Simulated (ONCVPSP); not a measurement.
# Before and after: ONCV potential for plutonium (Pu)

- Element: plutonium (Pu)
- Generator: ONCVPSP 4.0.1
- Type: optimised norm-conserving Vanderbilt (ONCV)
- Functional: PBEsol
- Relativity: scalar-relativistic
- Frozen core: [Xe] 4f14 5d10
- Valence charge: 16
- Reference configuration: 5f6 6s2 6p6 7s2
- Partial waves: 6s+7s: rc 2.65 bohr, ncon 3, nbas 7, qcut 5.5 1/bohr, 2 projectors; 6p: rc 2.95 bohr, ncon 5, nbas 9, qcut 4.3 1/bohr, 2 projectors, debl 1.5 Ha; d scattering state at 0.3 Ha: rc 3.00 bohr, ncon 4, nbas 7, qcut 2.7 1/bohr, 3 projectors, debl 3.6 Ha; 5f: rc 1.55 bohr, ncon 4, nbas 9, qcut 11.8 1/bohr, 1 projector
- Local potential: polynomial inside 1.40 bohr (lpopt 5, dvloc0 1 Ha)
- Core correction: Teter function, fcfact 3.25, rcfact 1.7

In the d channel the program set the typed energies aside and used 0.050, 3.650, 7.250 Ha.

Change: f: rc 1.08; local potential polynomial inside 1.08 bohr (lpopt 5, dvloc0 1 Ha).

Cutoffs: the cutoffs (Ha) at which the residual kinetic energy of the hardest occupied pseudo-wave falls to 1 and 0.1 mHa per electron; they do not see the model core or the augmentation charge, which bear on the density cutoff. Errors are all-electron minus pseudo energies relative to the spin-unpolarised reference configuration.

Problem. How do hardness, ghosts and transferability respond?

Solution. The potential gets harder (50 Ha and 56 Ha → 63 Ha and 104 Ha); the bound ghosts move from s to p, s; the errors of the 3 common tests hardly move; the range in which the p phases agree widens (upper end 2.2 → 3.3). A smaller radius makes the pseudo-wave follow the all-electron one further in, where it bends more sharply, so more plane waves are needed.

| quantity | base | changed |
| --- | --- | --- |
| cutoff, loose | 50 Ha | 63 Ha |
| cutoff, tight | 56 Ha | 104 Ha |
| loose cutoff by channel | s 8.4 Ha, p 5.1 Ha, f 50 Ha | s 8.4 Ha, p 5.1 Ha, f 63 Ha |
| bound ghosts | s | s, p |
| GHOST(+) flags under 300 eV | p at 66.0 eV, d at 261.8 eV | d at 189.4 eV |
| tests with a reliable result | 3 of 4 | 3 of 4 |
| error for 5f6 6s2 6p6 7s1, meV [ΔE 6.36 eV] | -5.0 | -4.9 |
| error for 5f6 6s2 6p6 7s0, meV [ΔE 18.01 eV] | -19 | -19 |
| error for 5f6 6s2 6p6 6d0.5 7s1.5, meV [ΔE 1.28 eV] | -4.0 | -4.3 |
| s: phases at 2.70 bohr within 0.05 rad from the reference energy up to (Ha; the scan ends near 5) | 3.4 | 2.8 |
| p: phases at 2.99 bohr within 0.05 rad from the reference energy up to (Ha; the scan ends near 5) | 2.2 | 3.3 |
| d: phases at 3.04 bohr within 0.05 rad from the reference energy up to (Ha; the scan ends near 5) | to the end of the scan | to the end of the scan |
| rms error of d²Exc/dni dnj with the model core, mHa | 2.26 | 2.25 |

 A true bound ghost makes a file unfit for plane-wave use even where its test errors are small: the radial tests pick states by their node count and pass the ghost by.

The phases are scanned on a grid, which can step over a narrow ghost, so a range of agreement may be shorter than given.

Timing: two timed runs behind this took 7.2 s of wall time each, on one thread (processor not recorded).
